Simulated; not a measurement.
## Worked example: the step energy

An elementary step of CH6BF2N, singlet (CH₄BF₂N ([CH3][NH][B]([F])[F]) + H₂ → BHF₂ ([F][BH][F]) + CH₅N ([CH3][NH2]) (still joined by a long B–N bond); B–N, H–H broken or loosened, B–H, N–H formed or tightened). “Start” and “end” are the PBE0-D4/def2-TZVP structures reached by relaxing down either side of its saddle point, with the molecules still in contact.

Program: an electronic-structure code. Basis: def2-TZVPP and def2-QZVPP. Cores are frozen in the correlated methods.

Energies in eV:

| quantity | end | start |
| --- | --- | --- |
| Hartree–Fock, triple zeta (X = 3) | -8698.06060 | -8698.27387 |
| Hartree–Fock, quadruple zeta (X = 4) | -8698.45363 | -8698.68546 |
| MP2 correlation, X = 3 | -27.56322 | -27.37024 |
| MP2 correlation, X = 4 | -29.81355 | -29.62194 |
| CCSD(T) correlation, X = 3 | -29.28641 | -29.07380 |

Work out the step energy at the basis limit: extrapolate Hartree–Fock as E(X) = E∞ + A exp(−7.88 √X) and the MP2 correlation as E(X) = E∞ + B X^−2.97 (the exponents that Neese and Valeev fitted for def2-TZVPP and QZVPP), then add CCSD(T) − MP2 in triple zeta.

Each step is linear, so take the differences first (end − start): Hartree–Fock 0.21327 (X = 3) and 0.23183 (X = 4); MP2 correlation -0.19298 and -0.19161; CCSD(T) correlation -0.21261.
Two points give E∞ = E(4) + w [E(4) − E(3)], with w = 1/(exp(7.88 (2 − √3)) − 1) = 0.1377 for Hartree–Fock and w = 1/((4/3)^2.97 − 1) = 0.7407 for the correlation.
Hartree–Fock: 0.23183 + 0.1377 × 0.01856 = 0.2344 eV.
MP2 correlation: -0.19161 + 0.7407 × 0.00137 = -0.1906 eV.
CCSD(T) − MP2: -0.21261 − (-0.19298) = -0.0196 eV.
Sum: 0.2344 + (-0.1906) + (-0.0196) = 0.0242 eV, or 0.56 kcal/mol. Plain CCSD(T) in triple zeta gives 0.0007 eV, so the larger basis shifts the result by 0.0235 eV.

No T1 diagnostic of these runs exceeds 0.012.

Labels in which every atom is bracketed show which atoms are joined, not bond orders.

For scale, one of the runs: CCSD(T)/def2-TZVPP, 239 basis functions, launched by `dft run in.yaml --threads 4 --pin off --events-out ev --progress --plain --max-ram 9574MiB`. Hardware: 4 CPU threads of an Arm Neoverse V1, shared host. Wall time 2.2 min; peak host memory 5 GiB.
